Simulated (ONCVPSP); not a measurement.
## Cutoff test, Np (Z = 93), ONCV

```
Element                 : neptunium
Generator               : ONCVPSP 4.0.1
Type                    : optimised norm-conserving Vanderbilt (ONCV)
Functional              : LDA (Perdew-Wang 92)
Relativity              : scalar-relativistic
Frozen core             : [Xe] 4f14 5d10
Valence charge          : 15
Reference configuration : 5f4 6s2 6p6 6d1.5 7s1.5
Partial waves           : 6s+7s: rc 2.65 bohr, ncon 4, nbas 7, qcut 3.8 1/bohr, 2 projectors; 6p: rc 2.45 bohr, ncon 3, nbas 6, qcut 5.6 1/bohr, 1 projector; 6d: rc 3.60 bohr, ncon 4, nbas 9, qcut 4.9 1/bohr, 2 projectors, debl 3.5 Ha; 5f: rc 1.65 bohr, ncon 4, nbas 9, qcut 9.3 1/bohr, 2 projectors, debl 2.7 Ha
Local potential         : polynomial inside 1.40 bohr (lpopt 1, dvloc0 0 Ha)
Core correction         : Teter function, fcfact 3.75, rcfact 1.2
```

Q: For each optimised wave give the share of its norm inside rc, the residual kinetic energy above qcut (Ha) and the cutoffs (Ha) for errors of 10, 1, 0.1 and 0.01 mHa per electron.

A:

```tsv
wave	norm inside rc	residual KE	10 mHa	1 mHa	0.1 mHa	0.01 mHa
6s	0.986	4.6e-05	2.4	3.7	6.7	16.1
7s	0.140	2.1e-04	2.2	5.2	10.3	22.6
6p	0.871	1.3e-06	4.0	9.3	11.8	13.7
6d	0.662	5.5e-10	3.6	5.2	6.7	8.0
d projector 2	0.215	4.7e-06	6.1	9.3	10.9	12.0
5f	0.722	4.1e-05	31.7	37.0	41.5	92.5
f projector 2	0.102	1.5e-04	32.6	38.7	44.8	130.0
```

The occupied waves need 37 Ha and 41 Ha for 1 and 0.1 mHa. Note: no bound ghost flagged; GHOST(+) flagged for s at 6.4 eV.

The ONCVPSP run behind this needed 9.6 s of wall time on one thread (processor not recorded).
